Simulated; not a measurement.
Q: At26+, configuration [Kr] 4d10 4f13 (the NIST ground configuration). All-electron calculation, non-relativistic Kohn-Sham, PBE, spin-polarised, spherical densities, point nucleus; open shells are filled with parallel spins first (spin-orbit coupling, left out, can overturn this in heavy ions); relativity is left out, which matters for an element this heavy. Program: a radial shooting solver on a logarithmic mesh with Libxc functionals. Some entries of the table are withheld. Estimate them.

| orbital | occ. | eigenvalue (hartree) | <r> (bohr) |
|---|---|---|---|
| 1s down | 1 | -3155.871 | 0.01780 |
| 1s up | 1 | -3155.871 | 0.01780 |
| 2s up | 1 | -558.1333 | 0.07472 |
| 2s down | 1 | -558.1305 | 0.07472 |
| 2p up | 3 | -539.2884 | 0.06307 |
| 2p down | 3 | -539.2869 | 0.06307 |
| 3s up | 1 | -154.5695 | 0.1871 |
| 3s down | 1 | -154.5203 | 0.1871 |
| 3p up | 3 | -145.5283 | 0.1778 |
| 3p down | 3 | -145.4839 | 0.1778 |
| 3d up | 5 | -128.6722 | 0.1546 |
| 3d down | 5 | -128.6408 | 0.1546 |
| 4s up | 1 | -54.32588 | 0.4005 |
| 4s down | 1 | -54.27310 | 0.4006 |
| 4p up | 3 | -50.26505 | 0.4008 |
| 4p down | 3 | -50.21217 | 0.4009 |
| 4d up | 5 | -42.75151 | (1) |
| 4d down | 5 | -42.69734 | (2) |
| 4f up | 7 | -32.50275 | 0.3864 |
| 4f down | 6 | -32.44231 | 0.3867 |

A: 
(1) 4d up <r> (bohr): 0.3984
(2) 4d down <r> (bohr): 0.3986

Cost: the calculation behind this needed 0.22 s on one thread (processor not recorded).
